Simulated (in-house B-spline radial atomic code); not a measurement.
Response of Ra III (Ra2+) as one setting changes: the radius of a hard wall (bohr). Method: PBE0. A dash marks a strongly mixed or unbound state. A box has no continuum, so excitations may lie above minus the highest level. Computed with an all-electron radial atomic-structure program (B-spline basis): linear response of the closed shell [Xe] 4f14 5d10 6s2 6p6 with the functional's adiabatic kernel; scalar-relativistic (spin-free one-electron X2C), finite nucleus, no spin-orbit coupling, no double excitations, S, P, D and F terms only; shells from n = 4 respond. Only terms of natural parity with L up to 3 were computed.

Spin-orbit coupling is strong here, so these LS terms don't match observed levels.

| radius of a hard wall (bohr) | lowest 1P (eV) | lowest 3P, Tamm-Dancoff (eV) | minus highest occupied level (eV) | α (bohr³) |
| --- | --- | --- | --- | --- |
| 2.5 | 6p → 6d 46.56 | 6p → 6d 38.67 | -1.854 | 2.992 |
| 3 | 6p → 6d 35.70 | 6p → 6d 28.177 | 17.281 | 4.933 |
| 3.5 | 6p → 6d 29.621 | 6p → 6d 22.776 | 24.809 | 7.134 |
| 4 | ? | ? | ? | ? |
| 4.5 | - | 6p → 6d 18.304 | 29.319 | 10.93 |
| 5.5 | 6p → 7s 19.082 | 6p → 6d 16.843 | 30.11 | 12.84 |
| 6.5 | ? | ? | ? | ? |
| 8 | 6p → 7s 16.939 | - | 30.24 | 13.55 |
| 10 | 6p → 7s 16.837 | - | 30.24 | 13.55 |
| 15 | 6p → 7s 16.830 | - | 30.24 | 13.55 |

What belongs in the row for 6.5?

lowest 1P (eV): 6p → 7s 17.540; lowest 3P, Tamm-Dancoff (eV): 6p → 6d 16.303; minus highest occupied level (eV): 30.23; α (bohr³): 13.42.

What belongs in the row for 4?

lowest 1P (eV): 6p → 6d 25.954; lowest 3P, Tamm-Dancoff (eV): 6p → 6d 19.900; minus highest occupied level (eV): 27.972; α (bohr³): 9.231.

Time and hardware: 8 timed runs behind this took 5.2 to 8.3 s of wall time each (median 6.6 s), on one thread of Arm Neoverse N1. The hosts were shared with other jobs.
